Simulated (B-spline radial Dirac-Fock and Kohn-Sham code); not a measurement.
## Scattering functions of Rf⁶⁵⁺

System: the Rf⁶⁵⁺ ion in the configuration [Kr] 4d3 (predicted ground configuration).

The run's input, task.json:

```json
{"items": [{
  "Z": 104,
  "q": 65,
  "cfg": [[1, 0, 2], [2, 0, 2], [2, 1, 6], [3, 0, 2], [3, 1, 6], [3, 2, 10], [4, 0, 2], [4, 1, 6], [4, 2, 3]],
  "A": 267,
  "rrms": 5.9532,
  "do": ["scatter"],
  "s": [0.0, 0.09, 0.1, 0.12, 0.14, 0.17, 0.19, 0.23, 0.27, 0.32, 0.37, 0.44, 0.51, 0.6, 0.71, 0.83, 0.98, 1.15, 1.35, 1.59, 1.87, 2.2, 2.58],
  "pz": [0, 0.1, 0.14, 0.21, 0.29, 0.42, 0.61, 0.87, 1.2, 1.8, 2.6, 3.7, 5.3, 7.5, 11.0, 15.0, 22.0, 32.0, 46.0, 65.0, 94.0],
  "hv_scatter": [2000, 5000, 8047.8, 10000, 20000, 30000, 50000, 500000]
}]}
```

Command: `python xray_run.py task.json out`

Level of theory: Dirac-Fock densities; a radial B-spline solver. f₀ is the Fourier transform of the spherical electron density, S the Waller-Hartree incoherent function, and s = sin θ/λ.

```tsv
s (Å⁻¹)	f₀	S
0	39.000	0.000
0.09	38.932	0.063
0.1	38.917	0.077
0.12	38.880	0.111
0.14	38.837	0.151
0.17	38.760	0.222
0.19	38.700	0.276
0.23	38.562	0.403
0.27	38.399	0.552
0.32	38.160	0.768
0.37	37.885	1.016
0.44	37.439	1.412
0.51	36.928	1.860
0.6	36.182	2.501
0.71	35.154	3.363
0.83	33.911	4.372
0.98	32.229	5.690
1.15	30.221	7.201
1.35	27.834	8.941
1.59	25.083	10.922
1.87	22.197	13.057
2.2	19.357	15.326
2.58	16.803	17.605
```

f₀ starts at the number of electrons, 39, and has fallen to half at s ≈ 2.18 Å⁻¹. The sum of ⟨r²⟩ over the electrons is 1.134 bohr².

Values without a named source are computed, but for edge energies of neutral atoms, which are taken from tables.
